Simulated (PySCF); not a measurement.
Simulated C 1s region for `O=C(F)[C@@H](CC)F`, binding energy against the vacuum level.

Every computed line was given a Gaussian of 0.6 eV full width at half maximum and an area set by the number of equivalent atoms; the highest printed point is 100. Level of theory: delta-SCF UKS SCAN, pcX-2 on the ionised atom, pcseg-1 elsewhere, spin-free X2C (PySCF 2.14.0).

```
binding energy (eV)  intensity
              290.4          2
              290.6         10
              290.8         37
              291.0         76
              291.2         97
              291.4        100
              291.6         92
              291.8         61
              292.0         24
              292.2          5
              292.4          1
              292.6          0
              292.8          0
              293.0          0
              293.2          0
              293.4          1
              293.6          5
              293.8         24
              294.0         59
              294.2         79
              294.4         57
              294.6         22
              294.8          5
              295.0          1
              295.2          0
              295.4          1
              295.6          5
              295.8         22
              296.0         56
              296.2         79
              296.4         60
              296.6         24
              296.8          5
              297.0          1
```

Problem. How many maxima does the curve show, and how many computed lines lie under it?

Solution. The curve has 3 maxima (at 291.4, 294.2 and 296.2 eV). Under it lie 4 lines from 4 inequivalent carbon sites. At this width some lines have no maximum of their own.

Problem. Decompose the envelope and assign each component. Numbering: `[CH3:1][CH2:2][C@@H:3]([F:4])[C:5](=[O:6])[F:7]`.

Solution. 
| position (eV) | relative area | line | atoms | environment |
| --- | --- | --- | --- | --- |
| 291.12 | 1 | C 1s | C1 | methyl carbon |
| 291.60 | 1 | C 1s | C2 | chain CH2 carbon |
| 294.19 | 1 | C 1s | C3 | sp3 C–F carbon |
| 296.21 | 1 | C 1s | C5 | acyl halide carbon |

Problem. What are the centre and the root-mean-square width of the whole band?

Solution. The area-weighted mean of the lines is 293.28 eV. Their own spread about it is 2.06 eV (rms) and each Gaussian has σ = 0.6/2.355 = 0.25 eV; the variances add, which gives 2.07 eV.

Lowest listed C 1s: C1, bonded to C and 3 H. Highest, 5.09 eV above it: C5, bonded to F, O (double bond) and C. Summing the Pauling electronegativity differences to the bonded atoms, each weighted by its formal bond order, gives -1.05 for the lowest site and +3.21 for the highest; no listed site has a larger sum than the highest.

The curve has no shake-up lines and no vibrational structure. One conformer (not necessarily the lowest) at the GFN2-xTB geometry, without solvent, vibrations or thermal averaging.

The values belong to the conformer `[CH3:1][CH2:2][C@@H:3]([F:4])[C:5](=[O:6])[F:7]`: C1–C2–C3–F4 -63°, C2–C3–C5–O6 -114°.

Run time: the PySCF run behind this (13 atoms in its input) needed 2.7 min (wall time) on one thread (processor not recorded).
